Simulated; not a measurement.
Program: an electronic-structure code. Geometries: PBE0-D4/def2-TZVP. ΔE: electronic, gas phase. CCSD(T)/CBS adds triple-zeta CCSD(T) − MP2 to the extrapolated MP2 energy (def2 sets, frozen cores). DFT in def2-TZVPP. B3LYP here is the variant with VWN-RPA as its local correlation; programs differ in this. HSE06 is defined as in plane-wave codes. Elements past krypton have def2 core potentials. For Br, Ge, Sn outer-core shells are correlated without core-valence functions, which leaves a few kJ/mol of doubt a bond. Scalar relativity is left out up to krypton.

Reaction (formal exchange of groups at a Ge–C bond): `Cl[CH]([GeH3])Br` + `[Cl][SnH3]` → `[Cl][SnH2][GeH3]` + `ClCBr`

Is it downhill or uphill in electronic energy at CCSD(T)/CBS, and by how much? (Best estimate.)

Computed: Downhill: ΔE = -67.9 kJ/mol.

What do these levels give: r2SCAN-D4, B3LYP-D4, HSE06-D4, r2SCAN0, HF/def2-QZVPP, CCSD/CBS(def2)? (Best estimate.)

The program gave: r2SCAN-D4 -71.3, B3LYP-D4 -73.5, HSE06-D4 -75.0, r2SCAN0 -73.9, HF/def2-QZVPP -73.7, CCSD/CBS(def2) -70.3 kJ/mol.

Largest T1 diagnostic among the species: 0.012.

The D4 term adds +4.3 kJ/mol with B3LYP and +2.0 kJ/mol with PBE0; it sums over pairs of atoms, weighted by their polarisabilities, and B3LYP, whose exchange is more repulsive, gets the larger term. Leaving LDA and LC-ωPBE aside and taking each functional with its dispersion term where it has one, the values, not all of them listed here, spread over 15.4 kJ/mol, from HSE06-D4 to B97M-V. LDA lies +7.7 kJ/mol from PBE without D4. In def2-TZVPP, CCSD(T) changes the Hartree–Fock value by +10.9 kJ/mol (the triples alone add +2.4 kJ/mol) and MP2 changes it by +11.5 kJ/mol.

Wall times of runs on species here (5 to 8 atoms): HSE06-D4/def2-TZVPP single point, 1.2 s on 2 threads; B3LYP-D4/def2-TZVPP single point (4 runs), 1.4 to 5 s each on 2 to 4 threads; PBE0-D4/def2-TZVP relaxation (4 runs), 5.5 to 24 s each on 2 to 4 threads; CCSD(T)/def2-TZVPP single point (4 runs), 4.9 s to 2.1 min each on 2 to 4 threads. They ran on Arm Neoverse V1 or Arm Neoverse V2 (where recorded). Some hosts were shared, so the times are rough. The program was a development build.
